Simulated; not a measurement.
Reactions of C2H4GaIO, SMILES `[I][GaH][CH]1CO1`.

Computed with an electronic-structure code on PBE0-D4/def2-TZVP structures; ΔE is electronic, products minus reactants. CBS: MP2 limit from def2 TZ/QZ plus the TZ coupled-cluster correction, frozen cores. This one scheme is used for every species. DFT in def2-TZVPP. B3LYP here is the variant with VWN-RPA as its local correlation; programs differ in this. def2 core potentials past Kr. For Ga, I outer-core shells are correlated without core-valence functions, which leaves a few kJ/mol of doubt a bond. Scalar relativity is left out up to krypton. Each species was taken in one conformer, which may not be the lowest.

```json
{"reaction": "`[I][GaH][CH]1CO1` + `CF` → `F[CH2][GaH][I]` + `C1CO1`", "PBE0-D4 (kJ/mol)": "9", "r2SCAN-D4 (kJ/mol)": "9", "B3LYP-D4 (kJ/mol)": "10", "CCSD(T)/CBS(def2) (kJ/mol)": "14"}
{"reaction": "`[I][GaH][CH]1CO1` + H–F → `[F][GaH][I]` + `C1CO1`", "PBE0-D4 (kJ/mol)": "-98", "r2SCAN-D4 (kJ/mol)": "-109", "B3LYP-D4 (kJ/mol)": "-106", "CCSD(T)/CBS(def2) (kJ/mol)": "-93"}
{"reaction": "`[I][GaH][CH]1CO1` + `[SiH3]C1B[SiH2]1` → `[GaH2][CH]1CO1` + `[SiH3]C1(I)B[SiH2]1`", "PBE0-D4 (kJ/mol)": "187", "r2SCAN-D4 (kJ/mol)": "187", "B3LYP-D4 (kJ/mol)": "181", "CCSD(T)/CBS(def2) (kJ/mol)": "181"}
{"reaction": "`[I][GaH][CH]1CO1` + `[SiH3]S` → `S[SiH2][GaH][I]` + `C1CO1`", "PBE0-D4 (kJ/mol)": "-50", "r2SCAN-D4 (kJ/mol)": "-43", "B3LYP-D4 (kJ/mol)": "-45", "CCSD(T)/CBS(def2) (kJ/mol)": "-39"}
{"reaction": "`[I][GaH][CH]1CO1` + `BF` → `[F][GaH][I]` + `BC1CO1`", "PBE0-D4 (kJ/mol)": "27", "r2SCAN-D4 (kJ/mol)": "21", "B3LYP-D4 (kJ/mol)": "28", "CCSD(T)/CBS(def2) (kJ/mol)": "33"}
{"reaction": "`[I][GaH][CH]1CO1` + HI → `[I][GaH][I]` + `C1CO1`", "PBE0-D4 (kJ/mol)": "-151", "r2SCAN-D4 (kJ/mol)": "-149", "B3LYP-D4 (kJ/mol)": "-148", "CCSD(T)/CBS(def2) (kJ/mol)": "-147"}
{"reaction": "`[I][GaH][CH]1CO1` → `[I][Ga]1[CH2]C[O]1`", "PBE0-D4 (kJ/mol)": "-149", "r2SCAN-D4 (kJ/mol)": "-154", "B3LYP-D4 (kJ/mol)": "-151", "CCSD(T)/CBS(def2) (kJ/mol)": "-162"}
{"reaction": "`[I][GaH][CH]1CO1` + H₂ → `[GaH2][CH]1CO1` + HI", "PBE0-D4 (kJ/mol)": "130", "r2SCAN-D4 (kJ/mol)": "133", "B3LYP-D4 (kJ/mol)": "128", "CCSD(T)/CBS(def2) (kJ/mol)": "133"}
{"reaction": "`[I][GaH][CH]1CO1` + `BC` → `BCC1CO1` + `[GaH2][I]`", "PBE0-D4 (kJ/mol)": "14", "r2SCAN-D4 (kJ/mol)": "17", "B3LYP-D4 (kJ/mol)": "18", "CCSD(T)/CBS(def2) (kJ/mol)": "20"}
{"reaction": "`[I][GaH][CH]1CO1` + `O[SiH3]` → `[SiH3]OC1CO1` + `[GaH2][I]`", "PBE0-D4 (kJ/mol)": "30", "r2SCAN-D4 (kJ/mol)": "29", "B3LYP-D4 (kJ/mol)": "29", "CCSD(T)/CBS(def2) (kJ/mol)": "40"}
```

Largest T1 diagnostic: 0.014, for `[SiH3]C1B[SiH2]1`.

Wall-clock times of runs on species here (2 to 12 atoms): PBE0-D4/def2-TZVPP single point (22 runs), 0.05 to 6 s each; B3LYP-D4/def2-TZVPP single point (22 runs), 0.1 to 9.5 s each; r2SCAN-D4/def2-TZVPP single point (22 runs), 0.2 to 10 s each; PBE0-D4/def2-TZVP relaxation (22 runs), 0.15 s to 1.8 min each; CCSD(T)/def2-TZVPP single point (22 runs), 0.1 s to 11 min each; PBE0-D4/def2-TZVP vibrational analysis (20 runs), 0.15 s to 4 min each. They ran on 2 to 4 threads of various AMD EPYC, Arm Neoverse and Intel Xeon processors (where recorded). Some hosts were shared, so the times are rough. The program was a development build.
